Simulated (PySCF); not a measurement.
Telling isomers of C₅H₁₁NO₂Si apart by NMR

- shielding tensors at PBE0/pcSseg-1 (GIAO)
- coordinates at the GFN2-xTB level
- program: PySCF
- isolated molecule, single conformer, one averaged value for each set of equivalent atoms, relativity neglected

Scale: $^{1}$H (σ = 31.72 ppm) and $^{13}$C (σ = 186.93 ppm) vs TMS (reference shieldings calculated alike). Where no couplings were computed, multiplicities follow the n + 1 count of equivalent neighbours, and m marks all less simple cases (inequivalent or close neighbours, rings, F or P nearby). Shifts are as computed. Against solution values, carbons near 30 ppm lie about +3 ppm off and those near 130 ppm about +5 ppm. Of 1211 compounds with measured shifts, 218 miss one by over three times the rms of a fit or turn the order of signals round; such compounds aren't used in these exercises.

(1) Tabulate the signals of `C/C(=N\[SiH3])[C@H](C)OC=O`, `CCO[SiH2]/N=C/C(C)=O`, `C/C(=N/[SiH3])[C@@H](C)OC=O` and their relative energies.

(2) What is the quickest way to tell C/C(=N\[SiH3])[C@H](C)OC=O from C/C(=N/[SiH3])[C@@H](C)OC=O?

(3) What is the quickest way to tell CCO[SiH2]/N=C/C(C)=O from C/C(=N/[SiH3])[C@@H](C)OC=O?

(4) What is the quickest way to tell C/C(=N\[SiH3])[C@H](C)OC=O from CCO[SiH2]/N=C/C(C)=O?

Results:

(1) 
```json
{"SMILES": "C/C(=N\\[SiH3])[C@H](C)OC=O", "carbon types": "1×C 2×CH 2×CH3", "δC": "189.0, 166.3, 77.7, 25.1, 20.7", "δH": "8.32 (s, 1H), 5.85 (q, 1H), 5.10 (s, 3H), 2.12 (s, 3H), 1.56 (d, 3H)", "E rel. (kcal/mol)": "12.9"}
{"SMILES": "CCO[SiH2]/N=C/C(C)=O", "carbon types": "1×C 1×CH 1×CH2 2×CH3", "δC": "205.2, 171.6, 62.2, 26.7, 20.6", "δH": "8.15 (s, 1H), 5.36 (s, 2H), 4.28 (q, 2H), 2.42 (s, 3H), 1.35 (t, 3H)", "E rel. (kcal/mol)": "0.0"}
{"SMILES": "C/C(=N/[SiH3])[C@@H](C)OC=O", "carbon types": "1×C 2×CH 2×CH3", "δC": "187.4, 165.4, 76.5, 31.5, 19.0", "δH": "8.08 (s, 1H), 5.10 (s, 3H), 5.01 (q, 1H), 2.33 (s, 3H), 1.41 (d, 3H)", "E rel. (kcal/mol)": "14.2"}
```

Energies are electronic energies at PBE0/pcSseg-1 on these geometries, without zero-point or thermal terms, each for the one conformer computed, which needn't be the lowest.

(2) Both give the same number of carbon signals, with the same numbers of each carbon type, so the positions decide. The first has a methyl carbon (CH3) at 25.1 ppm, the second a methyl carbon (CH3) at 31.5 ppm. Their most deshielded carbons lie at 189.0 and 187.4 ppm.

(3) Both give the same number of carbon signals, but DEPT or the intensities differ. The first has an sp3 CH2 bonded to O at 62.2 ppm, the second an sp3 CH bonded to O at 76.5 ppm. Their most deshielded carbons lie at 205.2 and 187.4 ppm.

(4) Both give the same number of carbon signals, but DEPT or the intensities differ. The first has an sp3 CH bonded to O at 77.7 ppm, the second an sp3 CH2 bonded to O at 62.2 ppm. Their most deshielded carbons lie at 189.0 and 205.2 ppm.

Run times: 3 timed runs behind this (PBE0/pcSseg-1 NMR shielding; inputs of 20 atoms) took 36 s to 1.8 min of wall time each, on one thread of Arm Neoverse N1 or Arm Neoverse V2. The hosts were shared with other jobs.
